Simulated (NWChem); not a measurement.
```
         SMILES  formula  geometry optimised at
-  ------------  -------  ---------------------
A  [Cl][Zn][Cl]    ZnCl2          PBE0/def2-SVP
B   [Br][Mg][I]    MgIBr          PBE0/def2-SVP
C       I[Se]Br    SeIBr          PBE0/def2-SVP
D       Br[Te]I    TeIBr          PBE0/def2-SVP
```

**Question.** Rank by vertical ionisation energy (ΔSCF), lowest first, as NWChem gives it at CAM-B3LYP/def2-SVP; def2 core potentials past Kr.

**Answer.** D (8.54 eV), C (8.92 eV), B (10.12 eV), A (11.39 eV)
